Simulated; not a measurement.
The numbers below are computed, except where a source is named.
Lr89+, 14 electrons, occupied as [Ne] 3s2 3p2. Code: a radial shooting solver on a logarithmic mesh with Libxc functionals. Model: non-relativistic Kohn-Sham, TPSS, spin-polarised, spherical densities, point nucleus; open shells are filled with parallel spins first (spin-orbit coupling, left out, can overturn this in heavy ions); meta-GGA in the generalised Kohn-Sham scheme; relativity is left out, which matters for an element this heavy.

Radial electron density D(r) = 4 pi r^2 rho(r):

r (bohr)  D(r) (e/bohr)  spin D(r)
0.00116           10.53   0.000693
0.00144           15.32    0.00137
0.001787          21.97    0.00280
0.002218          30.96    0.00588
0.002753          42.72     0.0126
0.003417          57.42     0.0269
0.00424           74.70     0.0575
0.005305          94.06      0.125
0.006584          111.8      0.257
0.008171          125.4      0.513
0.01014           131.6      0.983
0.01259           129.3       1.79
0.01562           121.3       3.03
0.01939           115.0       4.69
0.02406           119.4       6.40
0.02986           137.1       7.34
0.03706           156.8       6.41
0.046             157.9       3.37
0.05709           128.4      0.284
0.07085           82.52       1.38
0.08794           50.66       8.75
0.1091            43.35       17.4
0.1355            40.29       18.6
0.1681            25.78       11.6
0.2086            9.412       4.08
0.259             1.760      0.739
0.3214           0.1479     0.0611
0.3989         0.004719    0.00193

D(r) has 2 maxima, at r = 0.0106, 0.0418 bohr, and minima at 0.0202 bohr, inside which lie 2.03 electrons.

The calculation behind this needed 0.09 s of wall time on one thread (processor not recorded).
